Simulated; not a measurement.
The astatine anion At-, configuration [Rn]. Calculated with a radial shooting solver on a logarithmic mesh with Libxc functionals: scalar-relativistic Kohn-Sham, PBEsol, spin-polarised, spherical densities, finite nucleus; Fermi nuclear charge, rms radius 5.5391 fm; Watson sphere of charge +1 and radius 2.92 bohr.

Normalised radial functions P(r) = r R(r), r in bohr:

r              5p       5d
0.001715   0.0085   0.0001
0.002343   0.0141   0.0001
0.003176   0.0229   0.0003
0.004304   0.0370   0.0007
0.005833   0.0589   0.0016
0.007905   0.0921   0.0035
0.01071    0.1396   0.0078
0.01452    0.2023   0.0166
0.01968    0.2740   0.0344
0.02688    0.3353   0.0694
0.03644    0.3404   0.1284
0.04938    0.2353   0.2169
0.06692   -0.0108   0.3207
0.0907    -0.3261   0.3873
0.1229    -0.4862   0.3229
0.1666    -0.2393   0.0541
0.2258     0.3476  -0.3398
0.3084     0.7070  -0.5650
0.418      0.2708  -0.3119
0.5665    -0.6679   0.3352
0.7678    -1.2439   0.9264
1.041     -1.0526   1.0626
1.41      -0.5168   0.7757
1.911     -0.1491   0.3894
2.59      -0.0236   0.1341
3.539     -0.0016   0.0281
4.796     0.0000   0.0034
6.5       0.0000   0.0002
8.809     0.0000   0.0000

5p: eigenvalue -115.97 eV, 3 radial nodes at r = 0.0662, 0.190, 0.459 bohr, <r> = 0.895 bohr, 90 % of the charge inside 1.28 bohr. 5d: eigenvalue -38.863 eV, 2 radial nodes at r = 0.174, 0.490 bohr, <r> = 1.13 bohr, 90 % of the charge inside 1.68 bohr.

The run behind this took 0.45 s of wall time on one thread (processor not recorded).
